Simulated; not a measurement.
Problem. The protactinium ion Pa36+, configuration [Kr] 4d10 4f9. Calculated with a radial shooting solver on a logarithmic mesh with Libxc functionals: Dirac Kohn-Sham, PBE, spin-unpolarised, spherical densities, point nucleus; open shells are shared between the two j in proportion to 2j + 1. Some entries of the table are withheld. Estimate them.

orbital     occ.  eigenvalue (eV)  r(max) (bohr)
1s1/2          2        -114089.5       0.008271
2s1/2          2        -22258.74        0.04932
2p1/2          2        -21499.20        0.03531
2p3/2          4        -17868.96        0.04412
3s1/2          2        -6532.383         0.1390
3p1/2          2        -6189.904            (1)
3p3/2          4        -5350.477            (2)
3d3/2          4        -4810.749         0.1125
3d5/2          6        -4639.172         0.1171
4s1/2          2        -2512.973         0.3057
4p1/2          2        -2358.998         0.3013
4p3/2          4        -2124.205         0.3330
4d3/2          4        -1880.273            (3)
4d5/2          6        -1834.935            (4)
4f5/2    3.85714        -1522.162         0.2730
4f7/2    5.14286        -1509.413         0.2766

Solution. 
(1) 3p1/2 r(max) (bohr): 0.1288
(2) 3p3/2 r(max) (bohr): 0.1462
(3) 4d3/2 r(max) (bohr): 0.3188
(4) 4d5/2 r(max) (bohr): 0.3277

Cost: the calculation behind this took 0.14 s (wall time) on one thread (processor not recorded).
